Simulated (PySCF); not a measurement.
C₈H₁₂.
SMILES: `CC1=C[C@@H]2CC[C@H]1C2`

The closed-shell SCF was solved with PySCF and density fitting under several settings on one GFN2-xTB geometry (grid level 2 and gas phase unless stated).

```json
{"settings": "PBE0/pcSseg-1", "basis functions": "196", "SCF cycles": "13", "E (Eh)": "-311.6320", "HOMO (eV)": "-6.53", "LUMO (eV)": "0.76", "dipole (D)": "0.33"}
{"settings": "PBE0/def2-SVPD", "basis functions": "256", "SCF cycles": "13", "E (Eh)": "-311.4686", "HOMO (eV)": "-6.51", "LUMO (eV)": "0.66", "dipole (D)": "0.31"}
{"settings": "PBE0/cc-pVDZ, grid level 1", "basis functions": "172", "SCF cycles": "10", "E (Eh)": "-311.6928", "HOMO (eV)": "-6.39", "LUMO (eV)": "0.96", "dipole (D)": "0.32"}
{"settings": "PBE0/6-31G-J, energy threshold 1e-06 Eh", "basis functions": "144", "SCF cycles": "7", "E (Eh)": "-311.6499", "HOMO (eV)": "-6.33", "LUMO (eV)": "1.18", "dipole (D)": "0.32"}
{"settings": "CAM-B3LYP/pcSseg-1, damping 0.1 at the start, DIIS from the seventh cycle", "basis functions": "196", "SCF cycles": "12", "E (Eh)": "-311.8234", "HOMO (eV)": "-7.83", "LUMO (eV)": "1.93", "dipole (D)": "0.31"}
```

Question: Estimate the rows for these settings: (1) KT2/def2-SVPD, level shift 0.2 Eh; (2) PBE0/6-31G; (3) WP04/6-31G-J, energy threshold 1e-08 Eh.

Answer: 
```tsv
settings	basis functions	SCF cycles	E (Eh)	HOMO (eV)	LUMO (eV)	dipole (D)
KT2/def2-SVPD, level shift 0.2 Eh	256	10	-317.4009	-5.45	-0.34	0.30
PBE0/6-31G	96	13	-311.5967	-6.27	1.24	0.33
WP04/6-31G-J, energy threshold 1e-08 Eh	144	9	-320.1135	-7.42	-0.97	0.30
```

Question: Over all rows, what range does the HOMO–LUMO gap span?

Answer: From 5.11 eV (KT2/def2-SVPD, level shift 0.2 Eh) to 9.76 eV (CAM-B3LYP/pcSseg-1, damping 0.1 at the start, DIIS from the seventh cycle). The functional of the narrowest has no exact exchange, that of the widest range-separated exact exchange.

Question: And the dipole moment?

Answer: From 0.30 D to 0.33 D; the largest is 1.10 times the smallest, and the median is 0.32 D.

Question: Compare two rows with the functional PBE0: PBE0/6-31G-J, energy threshold 1e-06 Eh and PBE0/6-31G. Which energy is lower, and by how much?

Answer: PBE0/6-31G-J, energy threshold 1e-06 Eh (144 functions) lies 0.0532 Eh or 33 kcal/mol below PBE0/6-31G (96 functions).

Cycle counts include a coarse-grid stage where the run had one. KT2 and WP04 were designed for NMR shieldings or shifts; total energies of different functionals aren't comparable.

Run times: 8 timed runs behind this (inputs of 20 atoms) took 12 to 59 s of wall time each (median 33 s), on one thread of Arm Neoverse V1 (where recorded). Of these: PBE0/6-31G-J NMR shielding, 20 s; PBE0/pcSseg-1 NMR shielding, 32 s; PBE0/cc-pVDZ indirect spin-spin coupling, 33 s; CAM-B3LYP/pcSseg-1 NMR shielding, 44 s; TDDFT KT2/def2-SVPD, 57 s; TDDFT PBE0/def2-SVPD, 59 s. This isn't a like-for-like benchmark. Some hosts were shared with other jobs.
